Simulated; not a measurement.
Task: Coulomb parameter of the 5f shell of the curium ion Cm+ in the model configuration [Rn] 5f6 6d1 7s2, as a second difference U = [E(n + 1) + E(n - 1) - 2 E(n)] / (1)^2 with all orbitals relaxed. "Bare": the charge of the atom changes with n. "Screened": the 6d shell takes up the change at fixed total charge, which measures U(5f,5f) + U(6d,6d) - 2 U(5f,6d). Method: scalar-relativistic Kohn-Sham, LDA (Slater exchange, Perdew-Wang correlation), spin-unpolarised, spherical densities, point nucleus; computed with a radial shooting solver on a logarithmic mesh with Libxc functionals. Estimate both.

Result: U(bare) = 13.013 eV, U(screened by 6d) = 2.976 eV, against the Slater integral F0(5f,5f) = 21.156 eV with frozen orbitals.

Cost: 5 timed runs behind this took 0.16 to 0.17 s of wall time each (median 0.16 s), on one thread (processor not recorded).
